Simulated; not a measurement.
The structure below was handed to an optimiser as a first guess. Ge(OH)4 (intended: SMILES [OH][Ge]([OH])([OH])[OH]), flat 2D drawing taken as the geometry.

```xyz
9

O      1.2177     1.4777     0.0000
Ge     0.0001     0.2601     0.0000
O     -1.2176    -0.9576     0.0000
O     -1.2176     1.4777     0.0000
O      1.2177    -0.9576     0.0000
H      2.1402     1.2305     0.0000
H     -0.9701    -1.8809     0.0000
H     -2.1410     1.2303     0.0000
H      0.9705    -1.8804     0.0000
```
Charge 0, spin multiplicity 1.

The numbers are results of B3LYP (VWN5)/def2-TZVP, restricted, not measurements.

After 7 energy evaluations the energy has fallen by 11.5 kcal/mol and the intended bonds are there. The end point (C2v): first-order saddle, 187i cm⁻¹. The lowest imaginary mode moves mainly H7, H9. The symmetry of the start probably held the run here.
Followed downhill from there, the structure relaxes by a further 39.7 kcal/mol and now the bonds are those of the previous point (now against before: Ge–O 1.77 against 1.78/1.82 Å; sorted bond angles differing by up to 61°). The end point (S4): minimum.

Final geometry:
Distances (Å): O1–Ge2 1.767, O1–H6 0.964, Ge2–O3 1.767, Ge2–O4 1.767, Ge2–O5 1.767, O3–H7 0.964, O4–H8 0.964, O5–H9 0.964; angles (°): Ge2–O1–H6 112.3, O1–Ge2–O3 106.1, O1–Ge2–O4 116.4, O1–Ge2–O5 106.2, O3–Ge2–O4 106.2, O3–Ge2–O5 116.4, O4–Ge2–O5 106.1, Ge2–O3–H7 112.3, Ge2–O4–H8 112.3, Ge2–O5–H9 112.3.

Bonds are judged by distance (1.2 times the sum of covalent radii, 1.32 for bridging hydrogen, 1.5 where pieces are held stiffly; atoms across a flat four-ring of two O, N, S or halogen bridges, and doubly bridged s-block atoms, are not joined).
